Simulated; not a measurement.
The francium ion Fr+, configuration [Xe] 4f14 5d8 6s2 6p6 7p2 (not the ground configuration).

Method: Dirac Kohn-Sham, BLYP, spin-unpolarised, spherical densities, finite nucleus; open shells are shared between the two j in proportion to 2j + 1; Fermi nuclear charge, rms radius 5.6951 fm; computed with a radial shooting solver on a logarithmic mesh with Libxc functionals.

Energy parts (Ry):
| part | energy |
|---|---|
| total | -48628.9054 |
| kinetic | 57897.7054 |
| electron-nucleus | -123916.9497 |
| Hartree | 18255.5440 |
| exchange-correlation | -865.2052 |

Orbitals (lengths in bohr, moments of r in powers of bohr; <r^-3> diverges for s and p1/2):
| orbital | occ. | eigenvalue (Ry) | <r^-3> | small-component weight |
|---|---|---|---|---|
| 1s1/2 | 2 | -7433.729 | - | 1.12e-01 |
| 2s1/2 | 2 | -1360.624 | - | 2.61e-02 |
| 2p1/2 | 2 | -1310.599 | - | 2.62e-02 |
| 2p3/2 | 4 | -1096.758 | 28880 | 2.26e-02 |
| 3s1/2 | 2 | -337.2918 | - | 8.87e-03 |
| 3p1/2 | 2 | -314.3877 | - | 8.83e-03 |
| 3p3/2 | 4 | -265.8634 | 6992 | 7.78e-03 |
| 3d3/2 | 4 | -228.5029 | 1237 | 7.67e-03 |
| 3d5/2 | 6 | -218.3880 | 981.1 | 7.40e-03 |
| 4s1/2 | 2 | -83.27803 | - | 3.14e-03 |
| 4p1/2 | 2 | -73.10594 | - | 3.04e-03 |
| 4p3/2 | 4 | -60.82263 | 1783 | 2.64e-03 |
| 4d3/2 | 4 | -44.31737 | 291.4 | 2.43e-03 |
| 4d5/2 | 6 | -42.03077 | 225.4 | 2.33e-03 |
| 4f5/2 | 6 | -20.44708 | 53.03 | 1.99e-03 |
| 4f7/2 | 8 | -19.88554 | 49.96 | 1.94e-03 |
| 5s1/2 | 2 | -18.34566 | - | 9.46e-04 |
| 5p1/2 | 2 | -14.57492 | - | 8.60e-04 |
| 5p3/2 | 4 | -11.87741 | 390.5 | 7.31e-04 |
| 5d3/2 | 3.2 | -6.35562 | 50.66 | 5.56e-04 |
| 5d5/2 | 4.8 | -5.96453 | 38.76 | 5.28e-04 |
| 6s1/2 | 2 | -3.47122 | - | 2.29e-04 |
| 6p1/2 | 2 | -2.40684 | - | 1.82e-04 |
| 6p3/2 | 4 | -1.95108 | 64.63 | 1.48e-04 |
| 6d3/2 | 0 | -0.73826 | 4.948 | 7.08e-05 |
| 6d5/2 | 0 | -0.70060 | 3.717 | 6.60e-05 |
| 7s1/2 | 0 | -0.74781 | - | 4.36e-05 |
| 7p1/2 | 0.666667 | -0.51757 | - | 3.05e-05 |
| 7p3/2 | 1.33333 | -0.45261 | 9.446 | 2.58e-05 |

The highest occupied level is 7p3/2 at -6.158 eV. The configuration is held as typed, so some empty levels lie below it. Summed over all electrons, <r^2> = 110.0 bohr^2, which gives a Langevin (diamagnetic) susceptibility term of -87.1 x 10^-6 cm^3/mol. The density falls to 0.001 e/bohr^3 at r = 5.72 bohr. The electron density at the nucleus is 4.089e+06 e/bohr^3.

The calculation behind this took 0.25 s of wall time on one thread (processor not recorded).
